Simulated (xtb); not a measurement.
hexa-1,5-dien-3-yne (C₆H₆), SMILES C=CC#CC=C. All values are semi-empirical tight-binding results from xtb (GFN2-xTB unless named), good for trends rather than for accurate numbers. The structure is a stationary point at GFN2-xTB.

Optimised geometry:

Bond lengths (Å): C1–C2 1.328, C1–H7 1.076, C1–H8 1.077, C2–C3 1.408, C2–H9 1.084, C3–C4 1.209, C4–C5 1.408, C5–C6 1.328, C5–H10 1.084, C6–H11 1.077, C6–H12 1.076. Bond angles (°): C2–C1–H7 121.5, C2–C1–H8 121.6, H7–C1–H8 116.9, C1–C2–C3 123.7, C1–C2–H9 121.1, C3–C2–H9 115.2, C2–C3–C4 179.1, C3–C4–C5 179.1, C4–C5–C6 123.7, C4–C5–H10 115.2, C6–C5–H10 121.1, C5–C6–H11 121.6, C5–C6–H12 121.5, H11–C6–H12 116.9.
Charge 0, spin multiplicity 1.

The geometry has at least one imaginary mode, so it is a saddle point at that level.

```json
{
 "point_group_as_xtb_finds_it": "C2",
 "orbital_gap": "4.07 eV",
 "dipole_moment": "0.12 D",
 "static polarisability (D4 model)": "68.3 bohr³",
 "solvation energy, GFN2-xTB/ALPB(water)": "-1.1 kcal/mol",
 "solvation energy, GFN2-xTB/ALPB(benzene)": "-5.5 kcal/mol"
}
```

Computed IR lines (harmonic; lines under 4 % of the strongest left out, lines within 3 cm⁻¹ merged):
ν (cm⁻¹): 876 (m), 987 (m), 991 (m), 1283 (w), 1671 (w), 3027 (s), 3105 (m), 3133 (vs) (against the strongest line: vs over 80 %, s over 45 %, m over 15 %, w over 4 %, vw less). 1 imaginary mode(s) remain.

Problem. Give the atomic charges and the Wiberg bond orders between heavy atoms. (An estimate is asked for; the answer gives what the named calculation found.)

Solution. charges (e) C1 -0.08, C2 0.00, C3 -0.04, C4 -0.04, C5 0.00, C6 -0.08, H7 0.04, H8 0.04, H9 0.05, H10 0.05, H11 0.04, H12 0.04. Bond orders C1–C2 1.88, C2–C3 1.14, C3–C4 2.64, C4–C5 1.14, C5–C6 1.88.
